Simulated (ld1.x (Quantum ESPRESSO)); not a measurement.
**Au: ultrasoft pseudisation with PBE, scalar-relativistic reference atom.**

```
Element                 : Au (Z = 79)
Generator               : ld1.x (Quantum ESPRESSO) 7.5
Type                    : ultrasoft
Functional              : PBE
Relativity              : scalar-relativistic
Frozen core             : [Kr] 4d10 4f14
Valence charge          : 19
Reference configuration : 5s2 5p6 5d10 6s1 6p0
Partial waves           : 5s (bound): rcut 0.35, rcutus 0.50 bohr; 6s (bound): rcut 0.35, rcutus 0.50 bohr; 5p (bound): rcut 1.40, rcutus 1.70 bohr; 6p (bound, empty): rcut 1.40, rcutus 1.70 bohr; 5d (bound): rcut 1.20, rcutus 1.45 bohr; 5d channel at 0.45 Ry: rcut 1.20, rcutus 1.45 bohr
Local potential         : all-electron potential smoothed inside 0.60 bohr (lloc = -1)
Core correction         : a·sin(br)/r model core, default radius (core density twice the valence density)
Augmentation charge     : PSQ, inside the norm-conserving radii
```

(1) Does this generation succeed?

Results:

(1) No. ld1.x (Quantum ESPRESSO) 7.5 stopped with "compute_chi: chi too large beyond r_c": the function χ = (ε − T − V_loc)φ does not vanish beyond the cutoff radius.

Time and hardware: the run behind this lasted 0.2 s of wall time on one thread (processor not recorded).
